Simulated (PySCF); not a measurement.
## Telling isomers of C10H18 apart by NMR

Calculated, not measured (PySCF 2.14.0 with density-fitted response routines): PBE0/pcSseg-1 with gauge-including orbitals, geometry: PBE0-D3(BJ)/def2-SVP. Averaged over atoms made equivalent by symmetry, fast rotation or ring inversion, no relativistic terms, no solvent model, a single conformation.

Chemical shifts δ = σref − σ; $^{1}$H (31.27 ppm) and $^{13}$C (184.41 ppm) vs TMS, all at this level. Where no couplings were computed, multiplicities follow the n + 1 count of equivalent neighbours, and m marks all less simple cases (inequivalent or close neighbours, rings, F or P nearby). Shifts are as computed. Against solution values, carbons near 30 ppm lie about +2 ppm off and those near 130 ppm about +5 ppm. Of 1211 compounds with measured shifts, 218 miss one by over three times the rms of a fit or turn the order of signals round; such compounds aren't used in these exercises.

(1) Tabulate the signals of `C[C@@H]1CC[C@@H]2CCC[C@H]2C1`, `C1CC[C@H]2CCCC[C@@H]2C1`, `CC(C)(C)/C=C\C1CCC1` and their relative energies.

(2) What is the quickest way to tell C[C@@H]1CC[C@@H]2CCC[C@H]2C1 from CC(C)(C)/C=C\C1CCC1?

(3) What is the quickest way to tell C1CC[C@H]2CCCC[C@@H]2C1 from CC(C)(C)/C=C\C1CCC1?

(4) What is the quickest way to tell C[C@@H]1CC[C@@H]2CCC[C@H]2C1 from C1CC[C@H]2CCCC[C@@H]2C1?

Results:

(1) 
```tsv
SMILES	carbon types	δC	δH	E rel. (kcal/mol)
C[C@@H]1CC[C@@H]2CCC[C@H]2C1	3×CH 6×CH2 1×CH3	48.1, 40.5, 39.6, 34.1, 34.0, 33.7, 30.2, 28.3, 22.9, 20.0	1.69 (m, 1H), 1.67 (m, 1H), 1.60 (m, 1H), 1.57 (m, 1H), 1.57 (m, 1H), 1.56 (m, 1H), 1.52 (m, 1H), 1.40 (m, 1H), 1.40 (m, 1H), 1.09 (m, 1H), 1.05 (m, 1H), 1.03 (m, 1H), 0.99 (d, 3H), 0.97 (m, 1H), 0.94 (m, 1H), 0.57 (m, 1H)	7.8
C1CC[C@H]2CCCC[C@@H]2C1	2×CH 8×CH2	44.0, 36.2, 29.0	1.58 (m, 4H), 1.42 (m, 4H), 1.21 (m, 4H), 0.81 (m, 4H), 0.48 (m, 2H)	0.0
CC(C)(C)/C=C\C1CCC1	1×C 3×CH 3×CH2 3×CH3	147.1, 145.1, 37.1, 33.0, 32.7, 31.7, 20.4	5.50 (m, 1H), 5.45 (m, 1H), 3.35 (m, 1H), 1.98 (m, 2H), 1.80 (m, 1H), 1.69 (m, 2H), 1.62 (m, 1H), 1.12 (s, 9H)	50.3
```

Energies are electronic energies at PBE0/pcSseg-1 on these geometries, without zero-point or thermal terms, each for the one conformer computed, which needn't be the lowest.

(2) Count the carbon signals: 10 against 7. The first has a methyl carbon (CH3) at 20.0 ppm, the second an alkene CH at 147.1 ppm. Their most deshielded carbons lie at 48.1 and 147.1 ppm. In the proton spectra the most deshielded non-exchanging signals are 1.69 (m, 1H) and 5.50 (m, 1H).

(3) Count the carbon signals: 3 against 7. The first has an sp3 CH in a ring at 44.0 ppm, the second an alkene CH at 147.1 ppm. In the proton spectra the most deshielded non-exchanging signals are 1.58 (m, 4H) and 5.50 (m, 1H).

(4) Count the carbon signals: 10 against 3. The first has a methyl carbon (CH3) at 20.0 ppm, the second an sp3 CH in a ring at 44.0 ppm. Their most deshielded carbons lie at 48.1 and 44.0 ppm.

Time and hardware: 3 timed runs behind this (PBE0/pcSseg-1 NMR shielding; inputs of 28 atoms) took 68 s to 1.8 min of wall time each, on one thread of Arm Neoverse V1 (where recorded). Some hosts were shared with other jobs, which can slow a run.
